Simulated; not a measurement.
Results of a calculation; reference values are marked as such.
How relativity changes the ionisation of the radium ion Ra+ ([Rn] 7s1) to Ra2+ ([Rn]). Spin-unpolarised spherical Kohn-Sham, PBE, point nucleus unless stated (finite: rms radius 5.7211 fm), a radial shooting solver on a logarithmic mesh with Libxc functionals. A level marked "c x" has the speed of light scaled by that factor.

level                        E(Ra+) (hartree)  E(Ra2+) (hartree)  IE (eV)   HOMO  <r> HOMO (bohr)
non-rel.                          -23097.9930        -23097.6567    9.151     7s            4.737
scalar-rel.                       -24974.1110        -24973.7381   10.147     7s            4.298
scalar-rel., finite nucleus       -24962.7489        -24962.3763   10.140     7s            4.301
Dirac                             -25050.0739        -25049.7016   10.130  7s1/2            4.307
Dirac, finite nucleus             -25038.5221        -25038.1501   10.123  7s1/2            4.309
Dirac, c x 3                      -23274.2756        -23273.9363    9.232  7s1/2            4.697
Dirac, c x 5                      -23160.5869        -23160.2495    9.179  7s1/2            4.723

NIST Atomic Spectra Database: 10.147 eV (measured). The relativistic part of the total energy of Ra+ is -1941 hartree (Dirac, finite nucleus), 8.4 % of the non-relativistic value. Spin polarisation and multiplet splitting of open shells are left out at every level.

Beside tabulated values, note that relativity, absent from the non-relativistic runs, is large for the heavy elements, and spin-unpolarised runs miss the spin-polarisation part of the exchange energy of open shells, and scalar-relativistic runs lack spin-orbit coupling.

Timing: 14 timed runs behind this needed 0.17 to 0.28 s of wall time each (median 0.24 s), on one thread (processor not recorded).
